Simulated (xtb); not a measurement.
1,1-difluoro-2-methylprop-1-ene (C4H6F2), SMILES CC(C)=C(F)F. All values are semi-empirical tight-binding results from xtb (GFN2-xTB unless named), good for trends rather than for accurate numbers. Geometry: GFN2-xTB.

Task: Estimate the properties. (Estimate from the structure and the level; the computed values follow.)

Result: 
point group as xtb finds it: C2v
orbital gap: 5.11 eV
dipole moment: 3.29 D
zero-point energy: 56.9 kcal/mol
G − E(el) at 298.15 K (modified RRHO): 37.9 kcal/mol
static polarisability (D4 model): 51.9 bohr³
solvation energy, GFN2-xTB/ALPB(water): -2.7 kcal/mol
solvation energy, GFN2-xTB/ALPB(hexane): -3.6 kcal/mol

Computed IR lines (harmonic; lines under 4 % of the strongest left out, lines within 3 cm⁻¹ merged):
ν (cm⁻¹): 489 (w), 984 (w), 1158 (vs), 1796 (m), 3009 (w), 3027 (w), 3063 (w) (against the strongest line: vs over 80 %, s over 45 %, m over 15 %, w over 4 %, vw less)
